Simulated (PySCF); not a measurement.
Precursor series Sc Cl-OH. Isolated molecules, 0 K electronic values unless said otherwise. One relaxed conformer stands for each flexible species; it need not be the lowest.

The charge on the central atom (Mulliken) from two functionals at the same geometries (r2SCAN-D4/def2-SVP), both in PySCF: PBE-D3(BJ)/def2-TZVP and TPSSh-D3(BJ)/def2-TZVP. 

```
species                                   TPSSh-D3(BJ)/def2-TZVP (e)
----------------------------------------  --------------------------
0 of 3 Cl replaced by OH ([Sc(Cl)3])                            1.17
1 of 3 Cl replaced by OH                                        1.28
2 of 3 Cl replaced by OH ([Sc(Cl)(OH)2])                        1.38
3 of 3 Cl replaced by OH ([Sc(OH)3])                            1.45
```

Task: What does PBE-D3(BJ)/def2-TZVP give for each?

Result: 
- 0 of 3 Cl replaced by OH ([Sc(Cl)3]): 1.04
- 1 of 3 Cl replaced by OH: 1.15
- 2 of 3 Cl replaced by OH ([Sc(Cl)(OH)2]): 1.24
- 3 of 3 Cl replaced by OH ([Sc(OH)3]): 1.29
Over these rows, which are the whole series, PBE minus TPSSh-D3(BJ) runs from -0.16 e to -0.13 e.
